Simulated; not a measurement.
Values are calculated unless marked as measured or tabulated.
Species: Lu+. Configuration: [Xe] 4f14 6s2.

Level of theory: Dirac Kohn-Sham, PBE, spin-unpolarised, spherical densities, point nucleus; speed of light set to 102.777 atomic units (0.75 times the physical value, a model run) (a radial shooting solver on a logarithmic mesh with Libxc functionals).

Energy parts (hartree):
total: -15336.8301
kinetic: 19361.7865
electron-nucleus: -40235.9611
Hartree: 5857.0247
exchange-correlation: -319.6802

Orbitals (lengths in bohr, moments of r in powers of bohr; r(90%) holds 90 % of the orbital's charge):
orbital  occ.  eigenvalue (hartree)  r(90%)       <r^4>  small-component weight
1s1/2       2             -2504.275  0.0325   5.370e-07                1.36e-01
2s1/2       2             -444.5797   0.116  0.00007593                3.14e-02
2p1/2       2             -423.1067   0.101  0.00004429                3.15e-02
2p3/2       4             -336.4162   0.121  0.00008849                2.61e-02
3s1/2       2             -101.6231   0.290    0.002995                1.02e-02
3p1/2       2             -92.52478   0.282    0.002641                1.01e-02
3p3/2       4             -73.84707   0.320    0.004420                8.52e-03
3d3/2       4             -59.93056   0.293    0.003051                8.29e-03
3d5/2       6             -56.51476   0.303    0.003513                7.92e-03
4s1/2       2             -21.09595   0.639     0.07243                3.37e-03
4p1/2       2             -17.42790   0.655     0.07966                3.20e-03
4p3/2       4             -13.10803   0.745      0.1334                2.62e-03
4d3/2       4              -7.65806   0.805      0.1811                2.27e-03
4d5/2       6              -7.00301   0.836      0.2110                2.13e-03
4f5/2       6              -0.55657    1.28       1.713                1.33e-03
4f7/2       8              -0.46434    1.35       2.258                1.26e-03
5s1/2       2              -3.00398    1.55       2.529                7.25e-04
5p1/2       2              -1.95667    1.76       4.160                5.81e-04
5p3/2       4              -1.38604    2.08       8.165                4.23e-04
6s1/2       2              -0.43858    4.43       164.9                9.29e-05

The highest occupied level is 6s1/2 at -11.934 eV. The density falls to 0.001 e/bohr^3 at r = 4.45 bohr.

Time and hardware: the run behind this took 0.2 s of wall time on one thread (processor not recorded).
